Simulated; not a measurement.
Consider the ligand exchange at a B–C bond: `FCBCF` + NH₃ → `NBCF` + fluoromethane.

Calculated with an electronic-structure code (gas phase, PBE0-D4/def2-TZVP geometries, no zero-point term in ΔE). CCSD(T)/CBS adds triple-zeta CCSD(T) − MP2 to the extrapolated MP2 energy (def2 sets, frozen cores). This one scheme is used for every species. Functionals use def2-TZVPP. One conformer a species, not always the lowest.

```
             level  ΔE (kJ/mol)
            B2PLYP       -148.1
              PBE0       -143.0
           r2SCANh       -143.3
SCS-MP2/def2-TZVPP       -149.4
   CCSD/def2-TZVPP       -145.9
    MP2/def2-QZVPP       -148.1
SCS-MP2/def2-QZVPP       -148.3
      HF/CBS(def2)       -146.9
```

(1) What does CCSD(T)/CBS give? (Estimate.)

(2) What do rigid-rotor, harmonic-oscillator terms from PBE0-D4/def2-TZVP frequencies (298.15 K, 1 bar) make of the CCSD(T)/CBS value? (An estimate is asked.)

Largest T1 diagnostic among the species: 0.012.

Answers

(1) The program gave: -144.7 kJ/mol. The listed levels differ from it by -3.4, 1.7, 1.4, -4.7, -1.2, -3.4, -3.6, -2.2 kJ/mol.

(2) The program gave: ΔZPE = +10.4 kJ/mol, ΔH = -137.3 kJ/mol, ΔS = -3 J/(mol·K), ΔG = -136.5 kJ/mol.

Leaving LDA and LC-ωPBE aside and taking each functional with its dispersion term where it has one, the values, not all of them listed here, spread over 9.1 kJ/mol, from B2PLYP to B97M-V. LDA lies −4.7 kJ/mol from PBE without D4. At CCSD(T), def2-SVP lies −20.2 kJ/mol from the extrapolated value and def2-TZVPP −2.1 kJ/mol.

CCSD(T)/CBS has its own doubt, a few kJ/mol and more with outer-core shells, so smaller differences from it don't rank the levels.

Wall-clock times of runs on species here (4 to 10 atoms): PBE0-D4/def2-TZVPP single point (4 runs), 0.46 to 2.8 s each on 2 to 4 threads; B97M-V/def2-TZVPP single point (4 runs), 1.2 to 9 s each on 2 to 4 threads; CCSD(T)/def2-QZVPP single point (2 runs), 10 to 16 s each on 2 threads; PBE0-D4/def2-TZVP vibrational analysis (4 runs), 7.5 s to 1.7 min each on 2 to 4 threads. They ran on various AMD EPYC and Arm Neoverse processors (where recorded). Some hosts were shared with other jobs. The program was a development build.
